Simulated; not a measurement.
All-electron atom: Db I in [Rn] 5f14 6d1 7s2 7p2 (not the ground configuration). Calculated with a radial shooting solver on a logarithmic mesh with Libxc functionals: scalar-relativistic Kohn-Sham, BLYP, spin-unpolarised, spherical densities, finite nucleus; Fermi nuclear charge, rms radius 5.96 fm (estimated from 0.836 A^(1/3) + 0.57 fm).

Normalised radial functions P(r) = r R(r), r in bohr:

| r | 5d | 6p | 7p |
|---|---|---|---|
| 0.001276 | 0.0001 | 0.0059 | 0.0017 |
| 0.001771 | 0.0003 | 0.0098 | 0.0027 |
| 0.002458 | 0.0006 | 0.0160 | 0.0045 |
| 0.003413 | 0.0014 | 0.0260 | 0.0073 |
| 0.004738 | 0.0032 | 0.0417 | 0.0117 |
| 0.006577 | 0.0074 | 0.0651 | 0.0183 |
| 0.00913 | 0.0168 | 0.0980 | 0.0275 |
| 0.01267 | 0.0372 | 0.1389 | 0.0390 |
| 0.01745 | 0.0774 | 0.1785 | 0.0502 |
| 0.02423 | 0.1546 | 0.1975 | 0.0555 |
| 0.03363 | 0.2827 | 0.1595 | 0.0448 |
| 0.04669 | 0.4527 | 0.0334 | 0.0093 |
| 0.06481 | 0.5890 | -0.1551 | -0.0436 |
| 0.08998 | 0.5209 | -0.2680 | -0.0752 |
| 0.1249 | 0.0854 | -0.1213 | -0.0337 |
| 0.1734 | -0.5692 | 0.2341 | 0.0662 |
| 0.2407 | -0.8130 | 0.3467 | 0.0966 |
| 0.3341 | -0.1198 | -0.0930 | -0.0287 |
| 0.4638 | 1.0056 | -0.5293 | -0.1474 |
| 0.6439 | 1.4315 | -0.1830 | -0.0381 |
| 0.8939 | 0.9563 | 0.6332 | 0.1879 |
| 1.241 | 0.3520 | 1.0086 | 0.2229 |
| 1.723 | 0.0691 | 0.7472 | -0.0185 |
| 2.391 | 0.0063 | 0.3179 | -0.3476 |
| 3.319 | 0.0002 | 0.0757 | -0.5300 |
| 4.608 | 0.0000 | 0.0088 | -0.4787 |
| 6.397 | 0.0000 | 0.0004 | -0.2896 |
| 8.88 | 0.0000 | 0.0000 | -0.1144 |
| 12.33 | 0.0000 | 0.0000 | -0.0271 |

5d: eigenvalue -187.31 eV, 2 radial nodes at r = 0.131, 0.346 bohr, <r> = 0.675 bohr, 90 % of the charge inside 0.977 bohr. 6p: eigenvalue -42.795 eV, 4 radial nodes at r = 0.0497, 0.141, 0.317, 0.695 bohr, <r> = 1.40 bohr, 90 % of the charge inside 2.02 bohr. 7p: eigenvalue -2.754 eV, 5 radial nodes at r = 0.0497, 0.140, 0.316, 0.680, 1.69 bohr, <r> = 4.38 bohr, 90 % of the charge inside 6.56 bohr.

Run time: the calculation behind this needed 0.15 s on one thread (processor not recorded).
